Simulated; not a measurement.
Species: W53+. Configuration: [Ar] 3d3. Method: scalar-relativistic Kohn-Sham, PBEsol, spin-polarised, spherical densities, point nucleus; open shells are filled with parallel spins first (spin-orbit coupling, left out, can overturn this in heavy ions); computed with a radial shooting solver on a logarithmic mesh with Libxc functionals.

Local quantities along the radius. ELF = 1/(1 + alpha^2) is the electron localisation function; alpha = (tau - tau_W)/tau_unif compares the Pauli kinetic energy density with that of the uniform gas (summed over spins); -r V(r) is the screened charge that the Kohn-Sham potential of spin up presents (atomic units); s = |grad rho|/(2 (3 pi^2)^(1/3) rho^(4/3)) is the reduced gradient; 4 pi r^2 rho is in e/bohr. tau is taken from the large components.

r (bohr)     ELF    alpha  -r V(r)       s  4 pi r^2 rho
0.0008561  0.999  0.02255    73.76  0.9671         6.059
0.0009653  0.999  0.02295    73.72  0.9055         7.295
0.001088   0.999  0.02345    73.68  0.8511         8.764
0.001227   0.999  0.02409    73.63  0.8031         10.50
0.001373   0.999  0.02482    73.58  0.7637         12.41
0.001547   0.999  0.02576    73.52  0.7267         14.79
0.001745   0.999  0.02692    73.45  0.6946         17.58
0.001952   0.999  0.02822    73.38  0.6689         20.57
0.0022     0.999  0.02990    73.30  0.6454         24.26
0.002481   0.999  0.03196    73.20  0.6260         28.46
0.002797   0.999  0.03448    73.10  0.6104         33.22
0.003129   0.999  0.03735    72.99  0.5990         38.17
0.003528   0.998  0.04114    72.85  0.5902         44.01
0.003977   0.998  0.04588    72.71  0.5849         50.36
0.004449   0.997  0.05141    72.55  0.5829         56.68
0.005016   0.997  0.05893    72.37  0.5841         63.74
0.005656   0.995  0.06867    72.17  0.5886         70.94
0.006377   0.993  0.08145    71.94  0.5967         78.04
0.007132   0.991  0.09721    71.71  0.6073         84.30
0.008042   0.986   0.1199    71.43  0.6221         90.32
0.009067   0.978   0.1512    71.13  0.6402         95.28
0.01014    0.965   0.1915    70.83  0.6597         98.66
0.01143    0.940   0.2522    70.47  0.6821         100.7
0.01289    0.897   0.3387    70.07  0.7042         101.0
0.01454    0.824   0.4614    69.65  0.7220         99.64
0.01626    0.724   0.6177    69.21  0.7292         97.21
0.01833    0.590   0.8330    68.71  0.7186         93.97
0.02067    0.462    1.079    68.18  0.6797         90.96
0.02312    0.376    1.287    67.64  0.6135         89.30
0.02607    0.336    1.405    67.03  0.5173         89.75
0.02939    0.351    1.359    66.38  0.4165         93.17
0.03314    0.419    1.177    65.71  0.3384         99.69
0.03706    0.520   0.9613    65.05  0.3012         107.9
0.04179    0.636   0.7566    64.32  0.3005         117.3
0.04712    0.728   0.6114    63.55  0.3329         125.0
0.0527     0.779   0.5333    62.82  0.3848         128.4
0.05942    0.793   0.5103    62.01  0.4574         126.1
0.067      0.761   0.5612    61.20  0.5413         117.0
0.07554    0.657   0.7219    60.38  0.6237         102.7
0.08449    0.489    1.022    59.62  0.6717         87.74
0.09526    0.311    1.489    58.82  0.6410         73.96
0.1074     0.235    1.804    58.05  0.4967         66.08
0.1201     0.275    1.624    57.38  0.3335         65.09
0.1355     0.437    1.135    56.71  0.2492         68.92
0.1527     0.641   0.7476    56.09  0.2802         73.31
0.1722     0.773   0.5426    55.51  0.3852         73.31
0.1926     0.824   0.4620    55.04  0.5277         66.84
0.2172     0.831   0.4511    54.60  0.7320         53.59
0.2448     0.796   0.5070    54.24   1.018         37.26
0.2739     0.711   0.6373    53.96   1.410         23.04
0.3088     0.539   0.9255    53.71   2.066         11.67
0.3482     0.296    1.542    53.55   3.167         4.897
0.3925     0.101    2.977    53.49   5.143         1.670
0.4391     0.024    6.360    53.41   8.598        0.4973
0.495      0.003    17.03    53.29   16.09        0.1060
0.5582     0.000    55.49    53.17   32.94       0.01697
0.6243     0.000    203.2    53.09   70.42      0.002304
0.7039     0.000     1031    53.04   177.6     0.0001925

On this mesh the ELF has minima near r = 0.026, 0.11 bohr, which separate the shells, and maxima near 0.059 (0.79), 0.22 (0.83).

Self-consistent cycle (total energy in hartree, residual of the potential): 1: -13460.45194, 1e+02; 2: -13483.75247, 7e+01; 3: -13501.35210, 6e-01; 4: -13501.43841, 3e-01; 5: -13501.42088, 7e-04; 6: -13501.42088, 7e-05; 7: -13501.42088, 2e-05; 8: -13501.42088, 8e-06; 9: -13501.42088, 4e-06; 10: -13501.42088, 2e-06; 11: -13501.42088, 9e-07; 12: -13501.42088, 5e-09.

The calculation behind this needed 0.15 s of wall time on one thread (processor not recorded).
